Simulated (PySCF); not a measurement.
# Spin states and ions at one geometry of At(CH3)2H3

PySCF 2.14.0, RKS TPSS, At def2-SVP with ECP60, C def2-SVP, H def2-SVP; non-relativistic Hamiltonian with scalar-relativistic core potentials where named; density fitting; no spin-orbit coupling; singlets restricted, open shells unrestricted. The geometry is relaxed for charge 0, singlet, vacuum:

```xyz
12

At    0.2059   -0.3600    0.0000
C     0.0282   -0.0493    2.4345
H    -1.0454   -0.0107    2.6793
H     0.5190   -0.9075    2.9241
H     0.5394    0.8956    2.6793
C     0.0282   -0.0493   -2.4345
H    -1.0454   -0.0107   -2.6793
H     0.5394    0.8956   -2.6793
H     0.5190   -0.9075   -2.9241
H     1.7791    0.8184    0.0000
H    -0.6700    1.1715    0.0000
H    -1.6076   -1.1184    0.0000
```

Energies count from the relaxed state; an electron taken off or put on is at rest in vacuum. Charges and spins are Mulliken's.

**Question.** Order these states by energy, lowest first.
A. charge 0, singlet, vacuum
B. charge 0, triplet, vacuum
C. charge +1, doublet, vacuum
D. charge -1, doublet, vacuum

**Answer.** D (-0.12 eV), A (0.00 eV), B (2.00 eV), C (7.31 eV).

**Question.** How do charge and spin on the first atom follow?

**Answer.** 
```csv
state,spin squared,charge on At1 (e),spin on At1 (e),dipole about the centre of mass (D)
"charge 0, singlet, vacuum",0.00,0.71,0.00,0.69
"charge 0, triplet, vacuum",2.01,0.65,0.15,1.12
"charge +1, doublet, vacuum",0.76,0.70,-0.03,0.74
"charge -1, doublet, vacuum",0.75,0.75,0.23,2.52
```

With an electron taken off (doublet) the charges change, summed by element, by At -0.01 e, C +0.17 e, H +0.84 e. The vertical ionisation energy is 7.31 eV, against −ε(HOMO) = 4.74 eV of the relaxed state. The level lies 2.6 eV too high, as is usual for semilocal functionals and global hybrids, which keep a self-interaction error.

With an electron put on (doublet) the charges change, summed by element, by At +0.04 e, C -0.01 e, H -1.03 e. The vertical electron affinity is 0.12 eV, against −ε(LUMO) = 2.52 eV of the relaxed state. The basis has no diffuse functions, which an added electron needs. The added electron's level lies above zero.

Open shells may have lower solutions than those found.

No frequency check is given that shows the relaxed geometry to be a minimum.

Run times: 5 timed runs behind this (inputs of 12 atoms) took 6.2 to 51 s of wall time each (median 8.1 s), on 2 threads of Intel Xeon 6975P-C (Granite Rapids). The hosts were shared with other jobs.
